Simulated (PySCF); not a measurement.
**What settings do to a single point of Er(amd)3**

The sound run of Er(amd)3 (singlet in the valence; each metal's 4f electrons, 11 of them, lie in its core potential, out of spins and levels) uses PySCF 2.14.0, RKS B3LYP, Er lcecp-1-SVP with ECP57, N def2-SVP, C def2-SVP, H def2-SVP; non-relativistic Hamiltonian with scalar-relativistic core potentials where named; density fitting; no spin-orbit coupling, grid (50, 194), threshold 1e-8 Eh and 55 cycles, at the relaxed geometry:

```xyz
19

Er    0.0000    0.0000    0.0000
N     2.0950   -0.4243    1.0534
N     2.0950    0.4243   -1.0534
C     2.7779    0.0000    0.0000
H     3.8874    0.0000    0.0000
H     2.6587   -0.7371    1.8362
H     2.6587    0.7371   -1.8362
N    -0.6801    2.0264    1.0534
N    -1.4149    1.6021   -1.0534
C    -1.3889    2.4057    0.0000
H    -1.9437    3.3666    0.0000
H    -0.6911    2.6711    1.8362
H    -1.9677    1.9340   -1.8362
N    -1.4149   -1.6022    1.0534
N    -0.6800   -2.0264   -1.0534
C    -1.3889   -2.4057    0.0000
H    -1.9437   -3.3666    0.0000
H    -1.9677   -1.9340    1.8362
H    -0.6910   -2.6711   -1.8362
```

There Er1 has a Mulliken charge of 0.88 e and the dipole about the centre of mass is 0.00 D. Each run below changes one thing and starts from free metal ions and neutral atoms unless it says otherwise; with 55 cycles, smearing, a level shift and second-order steps follow where DIIS fails, and their cycles count. Energy shifts count from the sound run. On f atoms grids over 110 angular points are at least (60, 302).

```json
{"change": "charge changed by +4, spin kept, limit 91 cycles", "outcome": "not converged", "cycles": "23", "energy shift (eV)": "–", "largest force component (eV/Å)": "–", "charge on Er1 (e)": "–", "dipole about the centre of mass (D)": "–"}
{"change": "start from a density of up to 30 smeared cycles (not counted)", "outcome": "converged", "cycles": "6", "energy shift (eV)": "0.0000", "largest force component (eV/Å)": "0.01", "charge on Er1 (e)": "0.88", "dipole about the centre of mass (D)": "0.00"}
```

Q: One further run converged with energy shift (eV) 119.42, largest force component (eV/Å) 341.44, charge on Er1 (e) 2.00, dipole about the centre of mass (D) 5.96. Which change was it?
A. all coordinates × 0.94
B. H13 put 0.5 Å from Er1, limit 68 cycles
C. threshold 1e-05

A: B.

Q: And the other changes listed?

A: 
| change | outcome | cycles | energy shift (eV) | largest force component (eV/Å) | charge on Er1 (e) | dipole about the centre of mass (D) |
| --- | --- | --- | --- | --- | --- | --- |
| threshold 1e-05 | converged | 6 | 0.0001 | 0.01 | 0.88 | 0.00 |
| all coordinates × 0.94 | converged | 9 | 2.85 | 3.37 | 0.71 | 0.00 |

Unsound on purpose, so not properties of the compound: H13 put 0.5 Å from Er1, limit 68 cycles.

Forces carry noise of the integration grid, about 0.01 to 0.03 eV/Å.

An lcecp potential fixes the number of 4f electrons, so in runs with it no electron can move into or out of that shell.

Cost: 7 timed runs behind this (inputs of 19 atoms; 1 unconverged or failed) lasted 14 s to 3.3 min of wall time each (median 15 s), on 4 threads of Intel Xeon Platinum 8488C (Sapphire Rapids). The hosts were shared, so the times are rough.
